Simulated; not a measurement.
Base molecule (SMILES): [O]=[Y][Br]. Each molecule is optimised on its own at B3LYP-D3(BJ)/def2-TZVP. Valence correlation only, unless marked. Open shells are spin-unrestricted. No spin-orbit coupling. The frozen core is the preceding noble-gas configuration, with the filled d and f shells of earlier blocks. In def2 rows, elements after Kr have scalar-relativistic effective core potentials. Basis-set limits of correlation are two-point, X^-3; Hartree-Fock from the larger set. [CCSD(T)-MP2]/basis is that difference in the basis named. Vertical energies are electronic, to the SCF solution reached for that spin.

Levels, all with the program: PBE/def2-TZVPD, and a column headed coupled cluster (CCSD(T) or an MP2 limit with a CCSD(T) correction), which has limits of its own: vertical ionisation energy to the doublet at RI-MP2/CBS(def2-TZVPPD,def2-QZVPPD)+[CCSD(T)-MP2]/def2-TZVPPD; vertical triplet energy at RI-MP2/CBS(def2-TZVPPD,def2-QZVPPD)+[CCSD(T)-MP2]/def2-TZVPPD.

```csv
property of the base,coupled cluster,PBE
vertical ionisation energy to the doublet (eV),9.38,8.90
vertical triplet energy (eV),3.23,2.82
```

One change at a time; values at coupled cluster, with the shift from the base at coupled cluster and at PBE:
- Br replaced by Cl, giving [O]=[Y][Cl]: vertical ionisation energy to the doublet 9.35 eV (-0.03; PBE +0.18); vertical triplet energy 3.16 eV (-0.07; PBE +0.06).
- Br replaced by F, giving [O]=[Y][F]: vertical ionisation energy to the doublet 8.99 eV (-0.39; PBE +0.24); vertical triplet energy 2.88 eV (-0.35; PBE -0.02).
